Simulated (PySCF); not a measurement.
Isomers of C5H10GeSi.

All values: B3LYP/def2-SVPD (PySCF) at PBE0-D3(BJ)/def2-SVP geometries, gas phase, one conformer each. Core orbitals are frozen in the response; Δα² is half the sum of the squared differences of the principal polarisabilities. The calculation is non-relativistic, for germanium too.

Question: Rank by polarisability anisotropy Δα, highest first.
A. `[SiH3:1][CH2:2][C:3]1=[CH:4][GeH2:5][CH:6]=[CH:7]1` with Si1–C2–C3–C4 98°
B. `[CH2:1]=[C:2]([CH3:3])[GeH2:4][C:5]#[C:6][SiH3:7]` with C1–C2–Ge4–C5 125°
C. `[CH2:1]=[CH:2][CH2:3][SiH2:4][C:5]#[C:6][GeH3:7]` with C1–C2–C3–Si4 110°, C2–C3–Si4–C5 55°
D. `[CH:1]#[C:2][C@H:3]([GeH3:4])[SiH2:5][CH:6]=[CH2:7]` with C2–C3–Si5–C6 -179°, C3–Si5–C6–C7 113°
E. `[CH:1]#[C:2][Si@@H:3]([CH:4]=[CH2:5])[CH2:6][GeH3:7]` with C2–Si3–C4–C5 126°, C2–Si3–C6–Ge7 56°
F. `[CH:1]#[C:2]/[CH:3]=[CH:4]\[GeH2:5][CH2:6][SiH3:7]` with C3–C4–Ge5–C6 63°, C4–Ge5–C6–Si7 55°

Answer: B (8.97 Å³), C (8.67 Å³), A (8.12 Å³), D (7.66 Å³), E (5.31 Å³), F (4.41 Å³).

Question: Rank by dipole moment, highest first.
A. `[CH:1]#[C:2][Si@@H:3]([CH:4]=[CH2:5])[CH2:6][GeH3:7]` with C2–Si3–C4–C5 126°, C2–Si3–C6–Ge7 56°
B. `[CH2:1]=[CH:2][CH2:3][SiH2:4][C:5]#[C:6][GeH3:7]` with C1–C2–C3–Si4 110°, C2–C3–Si4–C5 55°
C. `[CH2:1]=[CH:2][SiH2:3][C:4]#[C:5][GeH2:6][CH3:7]` with C1–C2–Si3–C4 -1°
D. `[SiH3:1][CH2:2][C:3]1=[CH:4][GeH2:5][CH:6]=[CH:7]1` with Si1–C2–C3–C4 98°

Answer: C (1.30 D), A (1.04 D), D (0.74 D), B (0.53 D).

Question: Rank by HOMO energy, lowest first.
A. `[SiH3:1][CH2:2][C:3]1=[CH:4][GeH2:5][CH:6]=[CH:7]1` with Si1–C2–C3–C4 98°
B. `[CH:1]#[C:2]/[CH:3]=[CH:4]/[GeH2:5][CH2:6][SiH3:7]` with C3–C4–Ge5–C6 116°, C4–Ge5–C6–Si7 57°
C. `[CH2:1]=[CH:2][SiH2:3][C:4]#[C:5][GeH2:6][CH3:7]` with C1–C2–Si3–C4 -1°

Answer: C (-7.60 eV), B (-6.97 eV), A (-6.37 eV).

All values together:

```json
{"SMILES": "C=[C](C)[GeH2][C]#C[SiH3]", "μ (D)": "1.02", "HOMO (eV)": "-7.48", "LUMO (eV)": "-0.76", "α (Å³)": "18.25", "Δα (Å³)": "8.97", "ΔSCF removal energy (eV)": "9.63"}
{"SMILES": "C#C/C=[CH]\\[GeH2][CH2][SiH3]", "μ (D)": "0.61", "HOMO (eV)": "-7.05", "LUMO (eV)": "-1.64", "α (Å³)": "17.62", "Δα (Å³)": "4.41", "ΔSCF removal energy (eV)": "9.01"}
{"SMILES": "C#C[C@H]([GeH3])[SiH2]C=C", "μ (D)": "1.27", "HOMO (eV)": "-7.00", "LUMO (eV)": "-0.92", "α (Å³)": "17.86", "Δα (Å³)": "7.66", "ΔSCF removal energy (eV)": "8.91"}
{"SMILES": "C#C[Si@@H](C=C)[CH2][GeH3]", "μ (D)": "1.04", "HOMO (eV)": "-7.71", "LUMO (eV)": "-0.83", "α (Å³)": "17.35", "Δα (Å³)": "5.31", "ΔSCF removal energy (eV)": "9.55"}
{"SMILES": "C#C/C=[CH]/[GeH2][CH2][SiH3]", "μ (D)": "0.68", "HOMO (eV)": "-6.97", "LUMO (eV)": "-1.53", "α (Å³)": "18.74", "Δα (Å³)": "10.99", "ΔSCF removal energy (eV)": "8.92"}
{"SMILES": "C=C[SiH2]C#[C][GeH2][CH3]", "μ (D)": "1.30", "HOMO (eV)": "-7.60", "LUMO (eV)": "-0.75", "α (Å³)": "17.88", "Δα (Å³)": "7.83", "ΔSCF removal energy (eV)": "9.39"}
{"SMILES": "C=CC[SiH2]C#[C][GeH3]", "μ (D)": "0.53", "HOMO (eV)": "-6.98", "LUMO (eV)": "-0.68", "α (Å³)": "18.26", "Δα (Å³)": "8.67", "ΔSCF removal energy (eV)": "8.92"}
{"SMILES": "[SiH3]CC1=[CH][GeH2][CH]=C1", "μ (D)": "0.74", "HOMO (eV)": "-6.37", "LUMO (eV)": "-1.57", "α (Å³)": "17.42", "Δα (Å³)": "8.12", "ΔSCF removal energy (eV)": "8.26"}
```

Conformers: `[CH2:1]=[C:2]([CH3:3])[GeH2:4][C:5]#[C:6][SiH3:7]` with C1–C2–Ge4–C5 125°; `[CH:1]#[C:2]/[CH:3]=[CH:4]\[GeH2:5][CH2:6][SiH3:7]` with C3–C4–Ge5–C6 63°, C4–Ge5–C6–Si7 55°; `[CH:1]#[C:2][C@H:3]([GeH3:4])[SiH2:5][CH:6]=[CH2:7]` with C2–C3–Si5–C6 -179°, C3–Si5–C6–C7 113°; `[CH:1]#[C:2][Si@@H:3]([CH:4]=[CH2:5])[CH2:6][GeH3:7]` with C2–Si3–C4–C5 126°, C2–Si3–C6–Ge7 56°; `[CH:1]#[C:2]/[CH:3]=[CH:4]/[GeH2:5][CH2:6][SiH3:7]` with C3–C4–Ge5–C6 116°, C4–Ge5–C6–Si7 57°; `[CH2:1]=[CH:2][SiH2:3][C:4]#[C:5][GeH2:6][CH3:7]` with C1–C2–Si3–C4 -1°; `[CH2:1]=[CH:2][CH2:3][SiH2:4][C:5]#[C:6][GeH3:7]` with C1–C2–C3–Si4 110°, C2–C3–Si4–C5 55°; `[SiH3:1][CH2:2][C:3]1=[CH:4][GeH2:5][CH:6]=[CH:7]1` with Si1–C2–C3–C4 98°.

Question: By how much does the ΔSCF value exceed −ε(HOMO) over the species that have both?

Answer: By 1.79 to 2.15 eV, 1.93 eV on average, over 8 species.

Run times: 8 timed runs behind this (TDDFT B3LYP/def2-SVPD; inputs of 17 atoms) needed 2.8 to 11 min of wall time each (median 6.3 min), on one thread of Arm Neoverse N1 or Arm Neoverse V1. The hosts were shared with other jobs, which can slow a run.
